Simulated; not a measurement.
Reaction (hydrogenolysis of the Si–C bond): `C[SiH2]N[SiH2]F` + H₂ → `F[SiH2]N[SiH3]` + CH₄

Gas-phase electronic energies from the program, PBE0-D4/def2-TZVP geometries. CCSD(T)/CBS is the MP2 limit (def2-TZVPP, def2-QZVPP) plus CCSD(T) − MP2 in def2-TZVPP, frozen cores. This one scheme is used for every species. Functionals use def2-TZVPP. B3LYP here is the variant with VWN-RPA as its local correlation; programs differ in this. Each species was taken in one conformer, which may not be the lowest.

CCSD(T)/CBS gives -19.8 kJ/mol.

Question: Another level gave -22.9 kJ/mol. Which?
A. MP2/def2-TZVPP
B. HF/def2-TZVPP
C. B3LYP-D4/def2-TZVPP
D. B3LYP/def2-TZVPP

Answer: C. B3LYP-D4 -22.9, MP2/def2-TZVPP -17.8, B3LYP -31.4, HF/def2-TZVPP -43.6 kJ/mol.

Largest T1 diagnostic among the species: 0.011.

In def2-TZVPP, CCSD(T) changes the Hartree–Fock value by +21.1 kJ/mol (the triples alone add +3.9 kJ/mol) and MP2 changes it by +25.8 kJ/mol. The D4 term adds +8.5 kJ/mol with B3LYP and +4.8 kJ/mol with PBE0; it sums over pairs of atoms, weighted by their polarisabilities, and B3LYP, whose exchange is more repulsive, gets the larger term.

CCSD(T)/CBS has its own doubt, a few kJ/mol and more with outer-core shells, so smaller differences from it don't rank the levels.

Wall times of runs on species here (2 to 13 atoms): CCSD(T)/def2-TZVPP single point (4 runs), 0.1 s to 4.8 min each on 2 to 4 threads, plus one NVIDIA H100 GPU for one of the runs; MP2/def2-QZVPP single point, 31 s on 4 threads. They ran on AMD EPYC 7R13 or Arm Neoverse V1 (where recorded). Some hosts and some GPUs were shared, so the times are rough. The program was a development build.
